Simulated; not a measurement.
Species: the bromine ion Br2+. Configuration: [Ar] 3d10 4s2 4p3 (the NIST ground configuration). Method: Dirac Kohn-Sham, exchange-only B88, spin-unpolarised, spherical densities, point nucleus; open shells are shared between the two j in proportion to 2j + 1; computed with a radial shooting solver on a logarithmic mesh with Libxc functionals.

Radial electron density D(r) = 4 pi r^2 rho(r):

```
   r/bohr * D(r) (the largest magnitude, 51.5, reaches the edge; | marks zero)
 0.004148 |     *
 0.005402 |        *
 0.007034 |            *
 0.009233 |                   *
  0.01202 |                          *
  0.01565 |                                  *
  0.02038 |                                         *
  0.02676 |                                             *
  0.03484 |                                             *
  0.04537 |                                         *
  0.05907 |                                     *
  0.07754 |                                        *
    0.101 |                                                *
   0.1315 |                                                      *
   0.1712 |                                                *
   0.2247 |                                   *
   0.2926 |                             *
    0.381 |                                  *
   0.4961 |                                   *
    0.646 |                         *
   0.8479 |            *
    1.104 |     *
    1.438 |    *
    1.872 |  *
    2.457 |*
    3.199 *
    4.166 *
    5.425 *
```

D(r) has 3 maxima, at r = 0.0299, 0.134, 0.451 bohr, and minima at 0.0625, 0.286 bohr, inside which lie 2.09, 11.03 electrons.

Timing: the calculation behind this took 0.12 s of wall time on one thread of Arm Neoverse V1. The host was shared with other jobs, which can slow a run.
